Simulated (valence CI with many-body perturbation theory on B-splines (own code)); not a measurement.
**Basis-set convergence for At IV**

Calculated by configuration interaction combined with many-body perturbation theory (CI+MBPT): four valence electrons over a frozen Dirac-Fock core [Xe] 4f14 5d10, radial functions for each j: 9 s, 9 p, 8 d, 6 f, 3 g, 1 h, with the one-electron correlation potential Σ1 (screened to all orders), the two-electron term Σ2, the three-electron term Σ3, Breit, model QED; selected single and double excitations, second order for the rest, scaled by the run's own slope (own B-spline code, finite nucleus).

No measured spectrum was set against this ion. As an estimate, levels hold to about 250 cm⁻¹ or 0.2 % of their energy and the worst to 1 %, as in measured heavy ions of charge 2 to 7; those with d or f electrons hold less well.

The reference run has the lowest level (6s^2 6p1/2^2) J=0 and an ionisation energy of 39.8142 eV. Its largest variational space holds 20000 state functions.

Levels are named by their leading jj configuration (3d3/2^4 stands for four electrons in 3d with j = 3/2), which in mixed levels can hold well under half, so a name can repeat and another be missing. Letters in brackets count levels of one name in rising energy.

Changed runs:
A. basis 6 s, 6 p, 5 d, 3 f, 1 g
B. basis 5 s, 5 p, 4 d, 2 f

Excitation energies of the reference run in cm⁻¹, and shifts in cm⁻¹:

```
                     Level  Reference        A        B
    (6s^2 6p1/2 6p3/2) J=1      26752      -44     -162
    (6s^2 6p1/2 6p3/2) J=2      31672     +1.9      -22
        (6s^2 6p3/2^2) J=2      62842      -26      -95
        (6s^2 6p3/2^2) J=0      75787      +41     +197
    (6s 6p1/2^2 6p3/2) J=2     114070     -145     -480
    (6s 6p1/2^2 6p3/2) J=1     129108      -27     -111
(6s 6p1/2 6p3/2^2) J=2 [a]     137827      -95     -334
    (6s^2 6p1/2 6d3/2) J=2     138735      +47      +53
    (6s^2 6p1/2 6d5/2) J=3     144081     +2.1      -35
       (6s^2 6p1/2 7s) J=0     145682     -108     -394
       (6s^2 6p1/2 7s) J=1     146411     -100     -369
    (6s^2 6p1/2 6d3/2) J=1     153202     +110     +330
    Ionisation energy (eV)    39.8142  -0.0243  -0.0729
```

Time and hardware: 3 timed runs behind this took 71 s to 2.2 min of wall time each, on one thread of Arm Neoverse V2. The hosts were shared with other jobs, which can slow a run.
